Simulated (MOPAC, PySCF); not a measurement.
C$_{2}$H$_{7}$AlO, SMILES `[CH3][Al]([CH3])[OH]` (C–Al–O–H torsion 179°), neutral singlet in the gas phase. 

Z-matrix (Å, degrees):
```
Al
O 1 1.7068
H 2 0.9581 1 123.21
C 1 1.9448 2 114.67 3 -179.44
H 4 1.0928 1 113.38 2 -175.62
H 4 1.0948 5 107.80 1 -123.21
H 4 1.0952 5 107.49 6 -113.93
C 1 1.9532 2 119.59 3 0.42
H 8 1.0933 1 112.82 2 -177.17
H 8 1.0952 9 107.39 1 -123.40
H 8 1.0957 9 107.22 10 -113.73
```
Charge 0, spin multiplicity 1.

All levels are single points at this geometry (r2SCAN-D4/def2-TZVP); Pople sets use spherical d functions. Orbital energies aren't observables, and empty levels follow the basis.

| level | HOMO (eV) | LUMO (eV) | gap (eV) | dipole (D) | vertical IE, Delta-SCF (eV) |
|---|---|---|---|---|---|
| PBE-D3(BJ)/def2-TZVP in PySCF | -6.34 | -0.74 | 5.60 | 1.25 | – |
| r2SCAN-D4/def2-TZVP in PySCF | -6.61 | -0.37 | 6.25 | 1.29 | – |
| B3LYP/6-311+G** in PySCF | -7.49 | -0.66 | 6.83 | 1.49 | – |
| B3LYP/LANL2DZ in PySCF | -7.34 | -0.11 | 7.23 | 1.90 | – |
| M06-2X/6-31G* in PySCF | -8.63 | 0.72 | 9.34 | 1.45 | – |
| PBE/6-31G* in PySCF | -6.05 | -0.52 | 5.52 | 1.33 | 9.19 |
| HF/6-31G* in PySCF | -10.66 | 2.81 | 13.47 | 1.56 | 9.27 |
| HF/STO-3G in PySCF | -8.32 | 9.60 | 17.92 | 1.10 | – |
| PM3 in MOPAC | -10.06 | -1.22 | 8.84 | 1.08 | – |
